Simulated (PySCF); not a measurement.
This PySCF input asks for the NMR shieldings of SMILES CC#C[SiH2][C@@]([SiH3])(Br)CF, C5H10BrFSi2; the geometry comes from GFN2-xTB.

```python
import basis_set_exchange as bse
import numpy as np
from pyscf import gto, dft
from pyscf.prop import nmr

atoms = """
C     3.767323   -1.271894   -0.296066
C     2.350584   -1.133223   -0.531678
C     1.167935   -1.025616   -0.743884
Si   -0.642142   -0.811339   -0.991064
C    -1.225348    0.339270    0.436485
Si   -3.100802    0.712917    0.489667
Br   -0.833440   -0.613884    2.129179
C    -0.400335    1.604695    0.500472
F    -0.638504    2.356829   -0.627220
H     3.979670   -2.263116    0.103543
H     4.102220   -0.522781    0.421380
H     4.313174   -1.139643   -1.230158
H    -1.349794   -2.081655   -0.827229
H    -0.934420   -0.142327   -2.257789
H    -3.778162   -0.579575    0.553484
H    -3.451149    1.456240   -0.716457
H    -3.348899    1.491586    1.702837
H    -0.664438    2.235611    1.358178
H     0.676722    1.397157    0.518858
"""
names = dict.fromkeys(["C", "Si", "Br", "F", "H"], "pcSseg-1")
basis = {el: gto.basis.parse(bse.get_basis(n, elements=[el], fmt="nwchem")) for el, n in names.items()}
mol = gto.M(atom=atoms, basis=basis, charge=0, verbose=0)
mf = dft.RKS(mol, xc="PBE0")
mf.grids.level = 2
mf.grids.alignment = dft.numint.BLKSIZE   # the property module wants whole blocks of grid points
mf.conv_tol = 1e-9
mf.kernel()

calc = nmr.RKS(mf)   # GIAO
C = mf.mo_coeff
Co = C[:, mf.mo_occ > 0]
resp = mf.gen_response(singlet=True, hermi=2)
def vind(x):   # induced exchange potential for any number of trial vectors
    d = np.einsum("pi,xij,qj->xpq", C, 2 * x.reshape(-1, C.shape[1], Co.shape[1]), Co, optimize=True)
    return np.einsum("xpq,pi,qj->xij", resp(d - d.transpose(0, 2, 1)), C, Co, optimize=True).ravel()
mo1, _ = nmr.rhf.solve_mo1(calc, with_cphf=vind)
sigma = calc.kernel(mo1)
for i, s in enumerate(sigma):   # ppm
    w = np.linalg.eigvalsh((s + s.T) / 2)
    print("%2d %-2s iso %8.1f  s11 %8.1f  s22 %8.1f  s33 %8.1f" % (i, mol.atom_pure_symbol(i), w.mean(), *w))
```

Task: What are the results?

Result: 
```
 0 C  iso    180.9  s11    172.0  s22    172.4  s33    198.3
 1 C  iso     70.4  s11    -31.1  s22    -26.1  s33    268.4
 2 C  iso    108.3  s11     24.1  s22     32.6  s33    268.0
 3 Si iso    405.8  s11    373.1  s22    401.2  s33    443.2
 4 C  iso    147.6  s11    120.7  s22    130.2  s33    191.9
 5 Si iso    405.9  s11    361.2  s22    394.9  s33    461.7
 6 Br iso   2197.8  s11   1748.2  s22   1896.0  s33   2949.3
 7 C  iso     98.4  s11     61.5  s22     79.6  s33    154.0
 8 F  iso    385.9  s11    343.0  s22    366.8  s33    448.1
 9 H  iso     29.5  s11     24.4  s22     27.8  s33     36.4
10 H  iso     29.5  s11     24.1  s22     28.7  s33     35.9
11 H  iso     29.5  s11     24.3  s22     27.5  s33     36.8
12 H  iso     27.2  s11     23.4  s22     25.8  s33     32.4
13 H  iso     26.9  s11     22.8  s22     25.2  s33     32.7
14 H  iso     27.6  s11     23.9  s22     26.0  s33     33.1
15 H  iso     27.3  s11     22.9  s22     25.3  s33     33.6
16 H  iso     27.7  s11     23.8  s22     26.0  s33     33.2
17 H  iso     26.9  s11     22.2  s22     28.1  s33     30.4
18 H  iso     26.3  s11     22.9  s22     27.5  s33     28.7
```

These numbers come from an equivalent density-fitted implementation of the same equations, which agrees with the script to about 0.01 ppm for H and up to a few tenths of a ppm for heavy atoms, so last digits may differ.

Relativistic effects, spin–orbit coupling among them, are left out; they matter for Br and for the light atoms bonded to it.

Size and cost of the density-fitted run: 241 basis functions, 71 s wall time on 1 thread of an Arm Neoverse V1, shared host; peak memory 1.1 GiB.
